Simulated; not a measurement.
At3+, configuration [Hg] 6p2. All-electron calculation, scalar-relativistic Kohn-Sham, LDA (Slater exchange, Perdew-Wang correlation), spin-polarised, spherical densities, point nucleus; open shells are filled with parallel spins first (spin-orbit coupling, left out, can overturn this in heavy ions). Program: a radial shooting solver on a logarithmic mesh with Libxc functionals.

Unscreened Slater integrals over Kohn-Sham orbitals (cm^-1). They are taken over the spin-up orbitals.

integral    value
F0(6p,6p)   87903
F2(6p,6p)   48528
F0(6p,6s)   95511
G1(6p,6s)   60378
F0(6p,5d)  106690
F2(6p,5d)   35830
G1(6p,5d)   12781
G3(6p,5d)   11451
F0(6p,5p)  109650
F2(6p,5p)   28855
G0(6p,5p)  5074.9
G2(6p,5p)  6933.1
F0(6s,6s)  106760
F0(6s,5d)  125390
G2(6s,5d)   24980
F0(6s,5p)  130120
G1(6s,5p)   10850
F0(5d,5d)  177040
F2(5d,5d)   93282
F4(5d,5d)   62797
F0(5d,5p)  194800
F2(5d,5p)   99932
G1(5d,5p)  123010
G3(5d,5p)   76954
F0(5p,5p)  220490
F2(5p,5p)  118950

Derived for the open shells (J is the average intra-shell exchange parameter used in DFT+U). 6p: J = F2/5 = 9706 cm^-1.

The run behind this took 0.52 s on one thread (processor not recorded).
